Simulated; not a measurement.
Reactions of `F[SiH](F)[Si](Cl)(Cl)Cl`.

Computed with an electronic-structure code on PBE0-D4/def2-TZVP structures; ΔE is electronic, products minus reactants. CCSD(T)/CBS is the MP2 limit (def2-TZVPP, def2-QZVPP) plus CCSD(T) − MP2 in def2-TZVPP, frozen cores. This one scheme is used for every species, atoms too. For atomizations the MP2-based limit and the directly extrapolated one differ by several kJ/mol either way, and by 10 to 25 for some Ge, Se and Sn compounds, so smaller differences from it don't rank the levels. DFT in def2-TZVPP. B3LYP here is the variant with VWN-RPA as its local correlation; programs differ in this. No spin–orbit coupling; open shells (•) take unrestricted orbitals. Spin–orbit coupling would lower the free atoms: a little for Cl, F, Si. Bonds to Br, Se are less sure, by a few kJ/mol each and by 10 to 20 or more in all where they break to atoms, as the def2 sets lack core-valence functions. Scalar relativity is left out up to krypton. One conformer a species, not always the lowest.

| reaction | CCSD(T)/CBS(def2) (eV) |
| --- | --- |
| `F[SiH](F)[Si](Cl)(Cl)Cl` + HBr → `Cl[Si](Cl)(Cl)Br` + `F[SiH2]F` | -1.08 |
| `F[SiH](F)[Si](Cl)(Cl)Cl` → 3 Cl• + 2 F• + H• + 2 Si• | ? |
| `F[SiH](F)[Si](Cl)(Cl)Cl` + `O[SiH2]F` → `F[SiH2]O[SiH](F)F` + `Cl[SiH](Cl)Cl` | -1.65 |
| `F[SiH](F)[Si](Cl)(Cl)Cl` → `Cl[Si](Cl)Cl`• + `F[SiH]F`• | ? |
| `F[SiH](F)[Si](Cl)(Cl)Cl` + `CC(C)N` → `CC(C)N[Si](Cl)(Cl)Cl` + `F[SiH2]F` | -0.99 |
| `F[SiH](F)[Si](Cl)(Cl)Cl` → `F[SiH](F)Cl` + `Cl[Si]Cl` | 1.22 |
| `F[SiH](F)[Si](Cl)(Cl)Cl` + `N[SiH](Cl)Cl` → `F[SiH](F)N[SiH](Cl)Cl` + `Cl[SiH](Cl)Cl` | -1.05 |
| `F[SiH](F)[Si](Cl)(Cl)Cl` + H₂Se → `Cl[Si](Cl)(Cl)[SeH]` + `F[SiH2]F` | ? |
| `F[SiH](F)[Si](Cl)(Cl)Cl` + `O[Si](F)(F)F` → `F[Si](F)(F)O[Si](Cl)(Cl)Cl` + `F[SiH2]F` | -1.41 |
| `F[SiH](F)[Si](Cl)(Cl)Cl` + `C#C[SeH]` → `C#C[Si](Cl)(Cl)Cl` + `F[SiH](F)[SeH]` | -1.66 |

(1) Fill in the missing values. (Best estimate.)

Largest T1 diagnostic: 0.014, for `F[SiH]F`•.

Answers

(1) The program gave: `F[SiH](F)[Si](Cl)(Cl)Cl` → 3 Cl• + 2 F• + H• + 2 Si•: +30.39 eV; `F[SiH](F)[Si](Cl)(Cl)Cl` → `Cl[Si](Cl)Cl`• + `F[SiH]F`•: +3.52 eV; `F[SiH](F)[Si](Cl)(Cl)Cl` + H₂Se → `Cl[Si](Cl)(Cl)[SeH]` + `F[SiH2]F`: -0.82 eV.

Wall-clock times of runs on species here (2 to 16 atoms): PBE0-D4/def2-TZVPP single point (22 runs), 0.5 to 5.5 s each on 2 to 4 threads, plus one NVIDIA H100 GPU for 4 of the runs; MP2/def2-QZVPP single point (16 runs), 3.2 to 20 s each on 2 to 4 threads, plus one NVIDIA H100 GPU for 4 of the runs; CCSD(T)/def2-TZVPP single point (22 runs), 0.89 s to 3.8 min each on 2 to 4 threads, plus one NVIDIA H100 GPU for 5 of the runs; PBE0-D4/def2-TZVP vibrational analysis (21 runs), 3.5 s to 2.8 min each on 2 to 4 threads, plus one NVIDIA H100 GPU for 3 of the runs. They ran on various AMD EPYC, Arm Neoverse and Intel Xeon processors (where recorded). Some hosts and some GPUs were shared, and the program was a development build.
